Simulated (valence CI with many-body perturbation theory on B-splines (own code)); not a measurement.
# Level structure of Hs57+

Computed by relativistic CI+MBPT: five valence electrons over a frozen Dirac-Fock core [Kr] 4d10, radial functions for each j: 7 s, 7 p, 7 d, 7 f, 4 g, 2 h, with the one-electron correlation potential Σ1 (screened to all orders), the two-electron term Σ2, the three-electron term Σ3, Breit, model QED; selected single and double excitations, second order for the rest, scaled by the run's own slope (own B-spline code, finite nucleus).

No measured spectrum was set against this ion. As an estimate, large intervals hold to a few tenths of a per cent, small ones and those within an open d or f shell to about a per cent. Among the levels kept, up to 950 cm⁻¹ of a level comes from second order outside the variational space, and about a tenth of that is noise between levels of different J, which matters for small intervals. Only levels of the ground parity were solved; by the run's estimate the other parity begins above the list, which can be wrong where configurations are misplaced. The start configuration was taken from a lighter ion of the sequence.

Levels 1 to 45 of 193, with energies above the lowest level, (4f5/2^5) J=5/2. "Leading %" is the weight of the configuration and term that name the level; weights of strongly mixed levels are sums over their largest components and can fall short. In the jj column 3d3/2^4 stands for four electrons in 3d with j = 3/2. Lifetimes count E1, E2, E3, M1 and M2 decay at the calculated energies, and are blank where another channel may lead or the interval is too uncertain; long ones can be off by a factor of two.

```tsv
No.	Configuration	Term	J	E (cm⁻¹)	Leading %	Leading jj	Lifetime	Second component
1	4f⁵	⁴G°	5/2	0	34	4f5/2^5 (98 %)		23 % 4f⁵ ²F°
2	4f⁵	⁴G°	7/2	243830	40	4f5/2^4 4f7/2 (98 %)	1.89 μs	36 % 4f⁵ ⁶H°
3	4f⁵	⁶H°	5/2	257300	30	4f5/2^4 4f7/2 (97 %)	2.20 μs	15 % 4f⁵ ⁴D°
4	4f⁵	⁴F°	3/2	265700	38	4f5/2^4 4f7/2 (98 %)	3.61 μs	28 % 4f⁵ ⁶F°
5	4f⁵	⁴D°	1/2	285650	37	4f5/2^4 4f7/2 (96 %)	2.59 ms	32 % 4f⁵ ²P°
6	4f⁵	²L°	15/2	290550	30	4f5/2^4 4f7/2 (99 %)		23 % 4f⁵ ²K°
7	4f⁵	²H°	9/2	302120	24	4f5/2^4 4f7/2 (95 %)	268 μs	17 % 4f⁵ ⁴I°
8	4f⁵	²I°	11/2	315040	21	4f5/2^4 4f7/2 (96 %)	33.3 ms	19 % 4f⁵ ⁴I°
9	4f⁵	²K°	13/2	321380	24	4f5/2^4 4f7/2 (95 %)	4.15 ms	20 % 4f⁵ ⁴L°
10	4f⁵	²G°	7/2	340870	21	4f5/2^4 4f7/2 (91 %)	41.3 μs	14 % 4f⁵ ⁴F°
11	4f⁵	²H°	9/2	366110	19	4f5/2^4 4f7/2 (92 %)	209 μs	17 % 4f⁵ ²G°
12	4f⁵	²D°	5/2	383890	20	4f5/2^4 4f7/2 (94 %)	18.8 μs	18 % 4f⁵ ²F°
13	4f⁵	²H°	11/2	397520	24	4f5/2^4 4f7/2 (92 %)	339 μs	20 % 4f⁵ ⁴G°
14	4f⁵	⁴P°	3/2	405680	26	4f5/2^4 4f7/2 (97 %)	102 μs	21 % 4f⁵ ²P°
15	4f⁵	⁴D°	7/2	510060	27	4f5/2^4 4f7/2 (90 %)	33.4 μs	23 % 4f⁵ ²F°
16	4f⁵	⁶H°	9/2	519670	41	4f5/2^3 4f7/2^2 (95 %)	1.03 μs	21 % 4f⁵ ⁴G°
17	4f⁵	⁶F°	5/2	532040	34	4f5/2^3 4f7/2^2 (97 %)	967 ns	25 % 4f⁵ ²F°
18	4f⁵	⁴M°	15/2	540370	36	4f5/2^3 4f7/2^2 (98 %)	2.13 μs	32 % 4f⁵ ⁴I°
19	4f⁵	⁶F°	7/2	542550	23	4f5/2^3 4f7/2^2 (92 %)	1.25 μs	19 % 4f⁵ ⁶H°
20	4f⁵	⁴F°	3/2	545480	45	4f5/2^3 4f7/2^2 (98 %)	1.47 μs	31 % 4f⁵ ⁶F°
21	4f⁵	⁶H°	11/2	546800	39	4f5/2^3 4f7/2^2 (93 %)	2.03 μs	22 % 4f⁵ ⁴K°
22	4f⁵	²P°	1/2	548610	47	4f5/2^3 4f7/2^2 (96 %)	1.41 μs	46 % 4f⁵ ⁶F°
23	4f⁵	⁴L°	13/2	554300	30	4f5/2^3 4f7/2^2 (95 %)	2.34 μs	27 % 4f⁵ ⁶H°
24	4f⁵	⁴M°	17/2	557420	51	4f5/2^3 4f7/2^2 (99 %)	3.01 μs	20 % 4f⁵ ²L°
25	4f⁵	⁴F°	5/2	570310	19	4f5/2^3 4f7/2^2 (92 %)	1.56 μs	18 % 4f⁵ ⁴P°
26	4f⁵	⁴G°	7/2	579150	37	4f5/2^3 4f7/2^2 (96 %)	2.77 μs	17 % 4f⁵ ⁴H°
27	4f⁵	⁶F°	9/2	582610	26	4f5/2^3 4f7/2^2 (92 %)	2.56 μs	24 % 4f⁵ ⁴I°
28	4f⁵	⁴L°	15/2	589480	46	4f5/2^3 4f7/2^2 (98 %)	4.53 μs	22 % 4f⁵ ⁴K°
29	4f⁵	²N°	21/2	591040	46	4f5/2^3 4f7/2^2 (99 %)		35 % 4f⁵ ²O°
30	4f⁵	²N°	19/2	591490	38	4f5/2^3 4f7/2^2 (97 %)	1.97 ms	26 % 4f⁵ ⁴M°
31	4f⁵	⁴P°	3/2	592790	38	4f5/2^3 4f7/2^2 (97 %)	3.13 μs	22 % 4f⁵ ⁶P°
32	4f⁵	⁴H°	9/2	594880	35	4f5/2^3 4f7/2^2 (95 %)	3.77 μs	21 % 4f⁵ ⁴G°
33	4f⁵	²M°	17/2	598540	52	4f5/2^3 4f7/2^2 (99 %)	2.35 ms	28 % 4f⁵ ²L°
34	4f⁵	²H°	11/2	600010	25	4f5/2^3 4f7/2^2 (96 %)		23 % 4f⁵ ⁴I°
35	4f⁵	⁴K°	13/2	600610	30	4f5/2^3 4f7/2^2 (98 %)	4.09 μs	25 % 4f⁵ ²K°
36	4f⁵	²K°	13/2	607790	32	4f5/2^3 4f7/2^2 (98 %)	6.50 μs	24 % 4f⁵ ⁴K°
37	4f⁵	⁴I°	9/2	617520	24	4f5/2^3 4f7/2^2 (97 %)	2.44 μs	20 % 4f⁵ ⁴F°
38	4f⁵	⁶F°	11/2	617940	25	4f5/2^3 4f7/2^2 (88 %)	2.57 μs	24 % 4f⁵ ⁴G°
39	4f⁵	⁴G°	5/2	623990	37	4f5/2^3 4f7/2^2 (95 %)	5.01 μs	24 % 4f⁵ ⁴F°
40	4f⁵	²K°	15/2	633970	41	4f5/2^3 4f7/2^2 (98 %)	10.7 μs	24 % 4f⁵ ²L°
41	4f⁵	²F°	7/2	637200	25	4f5/2^3 4f7/2^2 (94 %)	3.57 μs	23 % 4f⁵ ⁴F°
42	4f⁵	⁴G°	5/2	644510	42	4f5/2^3 4f7/2^2 (96 %)	1.72 μs	20 % 4f⁵ ⁶P°
43	4f⁵	²H°	11/2	647430	33	4f5/2^3 4f7/2^2 (96 %)		23 % 4f⁵ ²I°
44	4f⁵	⁴H°	7/2	655490	35	4f5/2^3 4f7/2^2 (96 %)	6.48 μs	30 % 4f⁵ ²G°
45	4f⁵	²D°	3/2	655640	30	4f5/2^3 4f7/2^2 (98 %)	3.37 μs	18 % 4f⁵ ⁴F°
```

Where two levels of one J and parity lie close, their mixing, g and order are uncertain.

The ionisation energy to 4f⁴ ³H4 of the next ion comes out as 3483.3 eV. All 193 levels together are meant to be complete up to 1489800 cm⁻¹.

The run behind this took 6.2 min (wall time) on one thread of Intel Xeon at 2.3 GHz. The host was shared, so the time is rough.
